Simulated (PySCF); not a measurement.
# Removing the step error of a finite difference

System: CH4AlClO2, singlet, at a GFN2-xTB geometry (such geometries of metal compounds can be far from the true shape), atoms displaced at random by about 0.08 Å a coordinate. Level: B3LYP/6-31G, gradient (PySCF). Sums are taken with unrounded values, so a last digit can differ.

Central differences of the energy along z of atom 1 gave a gradient component of 0.039862 Eh/bohr at step 0.05 and 0.036355 Eh/bohr at step 0.2 (atomic units).

### Question
Extrapolate to zero step.

### Answer
The leading error of a symmetric difference goes as h², so A(h) = A0 + c h². Then c = (0.036355 - (0.039862))/(0.2² - 0.05²) = -0.0935 (atomic units) and A0 = 0.039862 - c × 0.05² = 0.040096 Eh/bohr. The analytic value from the same program and level (with grid response) is 0.040094 Eh/bohr: the smaller step missed it by -0.000232, the extrapolation by 0.000002.
